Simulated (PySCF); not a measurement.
Ionisation of trans-decalin

Molecule: `C1CC[C@H]2CCCC[C@@H]2C1` (C10H18). Numbering: `[CH2:1]1[CH2:2][CH2:3][C@H:4]2[CH2:5][CH2:6][CH2:7][CH2:8][C@@H:9]2[CH2:10]1` These are map numbers, not IUPAC locants.

Energies: ωB97X-D3(BJ)/ma-def2-SVP (PySCF, density fitting, integration grid level 2) on PBE0-D3(BJ)/def2-SVP structures. Thermal corrections: GFN2-xTB frequencies, unscaled, ideal gas at 298.15 K and 1 bar, quasi-RRHO entropy. These were taken at the GFN2-xTB minima.

Frontier levels of the parent: HOMO -10.32 eV, LUMO 1.66 eV.

Oxidation to the radical cation:
```
Vertical ionisation energy (electronic)              : 10.08 eV
Adiabatic ionisation energy (with zero-point energy) : 9.45 eV
Adiabatic, electronic part                           : 9.60 eV
Vertical gap at the product's structure              : 9.16 eV
Inner reorganisation energy (four-point)             : 913 meV
Relaxation of product / of parent                    : 481 / 432 meV
⟨S²⟩ of the product                                  : 0.754
Largest spin populations                             : C3 0.13, C8 0.13, C5 0.13, C10 0.13
Distances that move most (Å)                         : C4–C9 1.536 → 1.493; C3–C4 1.526 → 1.555; C8–C9 1.526 → 1.555; C4–C5 1.526 → 1.555
```

Measured values (NIST Chemistry WebBook, evaluated or the median of agreeing entries): adiabatic ionisation energy 9.32 eV (computed 9.45, difference 0.13).

Note: ma-def2-SVP is a small basis, whose errors can reach tens of kJ/mol.

Hardware: 1 thread of AMD EPYC, shared with other jobs. Command: `OMP_NUM_THREADS=1 python redox_run.py task.json out`. Structures, frequencies and single points: 23 min.
